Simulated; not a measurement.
Program: an electronic-structure code. Geometries: PBE0-D4/def2-TZVP. ΔE: electronic, gas phase. CCSD(T)/CBS is the MP2 limit (def2-TZVPP, def2-QZVPP) plus CCSD(T) − MP2 in def2-TZVPP, frozen cores. This one scheme is used for every species. Functionals use def2-TZVPP. For Ge outer-core shells are correlated without core-valence functions, which leaves a few kJ/mol of doubt a bond. Scalar relativity is left out up to krypton. Each species was taken in one conformer, which may not be the lowest.

`[F][GeH2][SiH2]Cl` + `OC(F)(F)F` → `[F][GeH2][O]C(F)(F)F` + `[SiH3]Cl`  (cleavage of the Ge–Si bond)

`[F][GeH2][SiH2]Cl`:

```xyz
8

F     2.319   -0.126   -0.083
Ge    0.820   -0.397    0.775
Si   -0.917    0.477   -0.612
Cl   -1.134   -0.726   -2.264
H     0.730   -1.915    0.998
H     0.967    0.350    2.114
H    -2.200    0.487    0.133
H    -0.585    1.850   -1.062
```

`OC(F)(F)F`:

Z-matrix (Å, degrees):
```
C
F 1 1.340
F 1 1.319 2 108.6
O 1 1.341 2 112.3 3 -120.0
F 1 1.340 2 106.5 3 116.8
H 4 0.964 1 109.1 2 -59.9
```

`[F][GeH2][O]C(F)(F)F`:

```xyz
9

F     1.503   -0.933    1.431
Ge    0.843   -1.139   -0.149
O     0.207    0.464   -0.639
C    -0.785    1.107   -0.030
F    -1.488    1.807   -0.915
F    -1.637    0.265    0.590
F    -0.337    1.956    0.896
H     1.982   -1.368   -1.132
H    -0.287   -2.158   -0.051
```

`[SiH3]Cl`:

```xyz
5

Si    0.056    0.034    0.110
Cl   -0.838   -0.513   -1.655
H    -0.853    0.954    0.833
H     1.335    0.712   -0.200
H     0.300   -1.186    0.913
```

```csv
level,ΔE (kJ/mol)
PBE0-D4,-21.6
ωB97X-V,-39.0
B2PLYP,-40.0
CCSD/def2-TZVPP,-42.0
CCSD(T)/def2-TZVPP,-41.2
MP2/def2-QZVPP,-42.6
SCS-MP2/def2-QZVPP,-47.1
HF/CBS(def2),-56.8
```

(1) What does CCSD(T)/CBS give? (An estimate is asked.)

Largest T1 diagnostic among the species: 0.012.

Answers

(1) The program gave: -35.9 kJ/mol. The listed levels differ from it by 14.3, -3.1, -4.1, -6.1, -5.3, -6.7, -11.2, -20.9 kJ/mol.

From PBE to PBE0 (25 % exact exchange), in def2-TZVPP and without D4, ΔE moves by −4.2 kJ/mol. In def2-TZVPP, CCSD(T) changes the Hartree–Fock value by +13.8 kJ/mol (the triples alone add +0.8 kJ/mol) and MP2 changes it by +9.9 kJ/mol.

CCSD(T)/CBS has its own doubt, a few kJ/mol and more with outer-core shells, so smaller differences from it don't rank the levels.

Wall-clock times of runs on species here (5 to 9 atoms): PBE0-D4/def2-TZVPP single point (4 runs), 1.1 to 9 s each on 2 to 4 threads; wB97X-V/def2-TZVPP single point (4 runs), 3.5 to 15 s each on 2 to 4 threads; MP2/def2-QZVPP single point (3 runs), 11 to 17 s each on 2 to 4 threads, plus one NVIDIA H100 GPU for one of the runs; CCSD(T)/def2-QZVPP single point, 24 s on 2 threads; CCSD(T)/def2-TZVPP single point (4 runs), 2.6 to 90 s each on 2 to 4 threads, plus one NVIDIA H100 GPU for one of the runs; PBE0-D4/def2-TZVP vibrational analysis (3 runs), 13 to 72 s each on 2 to 4 threads. They ran on AMD EPYC 7R13 or Arm Neoverse V2 (where recorded). Some hosts and some GPUs were shared, so the times are rough. The program was a development build.
